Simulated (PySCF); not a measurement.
B(H)3(OH2) (BH5O), SMILES B.O (of its parts, which are bonded in the computed structure), neutral, multiplicity 1.

Geometry: B3LYP-D3(BJ)/def2-TZVP.

Computed with PySCF with HF/def2-TZVPD.

The molecule is in vacuum.

| Property | Result |
|---|---|
| total energy | -102.47047 hartree |
| point group | Cs |
| highest occupied level | -11.81 eV |
| lowest empty level | 0.95 eV |
| orbital gap | 12.76 eV |
| dipole moment | 4.29 D |
| quadrupole, principal values (traceless, Buckingham form, about the centre of nuclear charge) | -4.39, 1.61, 2.78 D·Å |
| mean static polarisability | 25.6 bohr³ (3.79 Å³) |
| polarisability, principal values | 24.5, 26.1, 26.2 bohr³ |
